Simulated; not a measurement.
Reaction (isomerisation): `[SiH3][CH]1[AlH][GeH2]1` → `[GeH3][Al]1[CH2][SiH2]1`

Program: an electronic-structure code. Geometries: PBE0-D4/def2-TZVP. ΔE: electronic, gas phase. CCSD(T)/CBS is the MP2 limit (def2-TZVPP, def2-QZVPP) plus CCSD(T) − MP2 in def2-TZVPP, frozen cores. DFT in def2-TZVPP. B3LYP here is the variant with VWN-RPA as its local correlation; programs differ in this. For Ge outer-core shells are correlated without core-valence functions, which leaves a few kJ/mol of doubt a bond. Scalar relativity is left out up to krypton. Close contacts that the SMILES don't draw, and that count in the energies: H···Al 1.92 Å in `[SiH3][CH]1[AlH][GeH2]1`.

`[SiH3][CH]1[AlH][GeH2]1`:

```xyz
11

Si    0.645    1.184    0.610
C    -0.625    0.478   -0.463
Al    0.793   -0.807   -1.031
Ge   -1.160   -1.367    0.177
H     0.522    1.240    2.092
H     1.698    0.005    0.456
H     1.370    2.380    0.113
H    -1.345    1.121   -0.959
H     1.937   -0.980   -2.101
H    -2.424   -1.789   -0.589
H    -1.411   -1.464    1.695
```

`[GeH3][Al]1[CH2][SiH2]1`:

```xyz
11

Ge   -2.058    1.661   -0.050
Al   -0.031    0.253    0.066
C     0.598   -1.582   -0.207
Si    2.146   -0.562    0.285
H    -1.880    2.749   -1.126
H    -3.324    0.858   -0.397
H    -2.303    2.378    1.290
H     0.260   -2.225    0.615
H     0.606   -2.159   -1.130
H     2.890   -1.000    1.498
H     3.095   -0.371   -0.846
```

```json
{"level": "PBE0-D4", "ΔE (kJ/mol)": "17.1", "difference from CCSD(T)/CBS": "-10.8"}
{"level": "B3LYP-D4", "ΔE (kJ/mol)": "13.3", "difference from CCSD(T)/CBS": "-14.6"}
{"level": "ωB97X-V", "ΔE (kJ/mol)": "20.1", "difference from CCSD(T)/CBS": "-7.8"}
{"level": "ωB97M-V", "ΔE (kJ/mol)": "26.8", "difference from CCSD(T)/CBS": "-1.1"}
{"level": "B2PLYP", "ΔE (kJ/mol)": "15.6", "difference from CCSD(T)/CBS": "-12.3"}
{"level": "PBE0", "ΔE (kJ/mol)": "12.3", "difference from CCSD(T)/CBS": "-15.6"}
{"level": "B3LYP", "ΔE (kJ/mol)": "3.6", "difference from CCSD(T)/CBS": "-24.3"}
{"level": "HF/def2-TZVPP", "ΔE (kJ/mol)": "3.8", "difference from CCSD(T)/CBS": "-24.1"}
{"level": "MP2/def2-TZVPP", "ΔE (kJ/mol)": "35.3", "difference from CCSD(T)/CBS": "7.4"}
{"level": "SCS-MP2/def2-TZVPP", "ΔE (kJ/mol)": "29.3", "difference from CCSD(T)/CBS": "1.4"}
{"level": "CCSD/def2-TZVPP", "ΔE (kJ/mol)": "18.6", "difference from CCSD(T)/CBS": "-9.3"}
{"level": "CCSD(T)/def2-TZVPP", "ΔE (kJ/mol)": "22.5", "difference from CCSD(T)/CBS": "-5.4"}
{"level": "MP2/def2-QZVPP", "ΔE (kJ/mol)": "38.6", "difference from CCSD(T)/CBS": "10.7"}
{"level": "SCS-MP2/def2-QZVPP", "ΔE (kJ/mol)": "31.9", "difference from CCSD(T)/CBS": "4.0"}
{"level": "MP2/CBS(def2)", "ΔE (kJ/mol)": "40.7", "difference from CCSD(T)/CBS": "12.8"}
{"level": "CCSD/CBS(def2)", "ΔE (kJ/mol)": "24.0", "difference from CCSD(T)/CBS": "-3.9"}
{"level": "CCSD(T)/CBS", "ΔE (kJ/mol)": "27.9", "difference from CCSD(T)/CBS": "0"}
```

Largest T1 diagnostic among the species: 0.013.

From PBE to PBE0 (25 % exact exchange), in def2-TZVPP and without D4, ΔE moves by +4.3 kJ/mol. The D4 term adds +9.6 kJ/mol with B3LYP and +4.8 kJ/mol with PBE0; it sums over pairs of atoms, weighted by their polarisabilities, and B3LYP, whose exchange is more repulsive, gets the larger term. In def2-TZVPP, CCSD(T) changes the Hartree–Fock value by +18.8 kJ/mol (the triples alone add +3.9 kJ/mol) and MP2 changes it by +31.6 kJ/mol.

CCSD(T)/CBS has its own doubt, a few kJ/mol and more with outer-core shells, so smaller differences from it don't rank the levels.

Wall-clock times of runs on species here (11 atoms): PBE0-D4/def2-TZVPP single point (2 runs), 3.5 to 4.5 s each; B3LYP-D4/def2-TZVPP single point (2 runs), 6 to 7.5 s each; wB97X-V/def2-TZVPP single point (2 runs), 8 to 12 s each; MP2/def2-QZVPP single point (2 runs), 23 to 37 s each; PBE0-D4/def2-TZVP relaxation (2 runs), 21 to 66 s each; CCSD(T)/def2-TZVPP single point (2 runs), 56 s to 3 min each. They ran on 4 threads of Arm Neoverse V1 or Intel Xeon 6975P-C. The hosts were shared, so the times are rough. The program was a development build.
